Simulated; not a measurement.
Reaction (redistribution): `[AlH2][CH2][SiH2][SeH]` + `[CH3][AlH][GeH2][CH3]` → `[CH3][AlH][SiH2][SeH]` + `[CH3][GeH2][CH2][AlH2]`

Gas-phase electronic energies from the program, PBE0-D4/def2-TZVP geometries. CBS: MP2 limit from def2 TZ/QZ plus the TZ coupled-cluster correction, frozen cores. For Ge, Se outer-core shells are correlated without core-valence functions, which leaves a few kJ/mol of doubt a bond. Scalar relativity is left out up to krypton. Each species was taken in one conformer, which may not be the lowest. Close contacts that the SMILES don't draw, and that count in the energies: Se···Al 2.70 Å in `[AlH2][CH2][SiH2][SeH]`.

(1) Is it downhill or uphill in electronic energy at CCSD(T)/CBS, and by how much? (An estimate is asked.)

(2) What do these levels give: HF/def2-TZVPP, MP2/def2-TZVPP, CCSD/def2-TZVPP, CCSD(T)/def2-TZVPP, MP2/CBS(def2), CCSD/CBS(def2)? (Best estimate.)

Largest T1 diagnostic among the species: 0.011.

Results:

(1) Computed: Uphill: ΔE = +16.7 kcal/mol.

(2) The calculation gave: HF/def2-TZVPP 14.5, MP2/def2-TZVPP 17.1, CCSD/def2-TZVPP 15.8, CCSD(T)/def2-TZVPP 16.0, MP2/CBS(def2) 17.8, CCSD/CBS(def2) 16.4 kcal/mol.

The D4 term adds +1.3 kcal/mol with B3LYP and +0.6 kcal/mol with PBE0; it sums over pairs of atoms, weighted by their polarisabilities, and B3LYP, whose exchange is more repulsive, gets the larger term. In def2-TZVPP, CCSD(T) changes the Hartree–Fock value by +1.5 kcal/mol (the triples alone add +0.2 kcal/mol) and MP2 changes it by +2.7 kcal/mol.

B3LYP here is the variant with VWN-RPA as its local correlation; programs differ in this.

Wall times of runs on species here (11 to 13 atoms): PBE0-D4/def2-TZVPP single point (4 runs), 3.1 to 4.3 s each; PBE0-D4/def2-TZVP relaxation (4 runs), 29 s to 3.3 min each; PBE0-D4/def2-TZVP vibrational analysis (2 runs), 2.5 to 3.2 min each; CCSD(T)/def2-TZVPP single point (4 runs), 1.9 to 4.4 min each. They ran on 4 threads of AMD EPYC 7R13 or Arm Neoverse V1 (where recorded). Some hosts were shared, so the times are rough. The program was a development build.
